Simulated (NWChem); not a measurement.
|  | SMILES | formula | geometry optimised at |
|---|---|---|---|
| A | [F][Al]([Br])[Br] | AlBr2F | PBE0/def2-SVP |
| B | N[Te][SeH] | NH3TeSe | PBE0/def2-SVP |
| C | N[Se][SeH] | NH3Se2 | PBE0/def2-SVP |
| D | [NH2][Be][SeH] | BeNH3Se | PBE0/def2-SVP |

Problem. Rank by static isotropic polarisability, lowest first, as NWChem gives it at B3LYP/def2-SVPD; def2 core potentials past Kr. Flexible species stand in one conformer each, which need not be the lowest.

Solution. D (55.5 bohr³), A (65.3 bohr³), C (71.0 bohr³), B (83.8 bohr³)
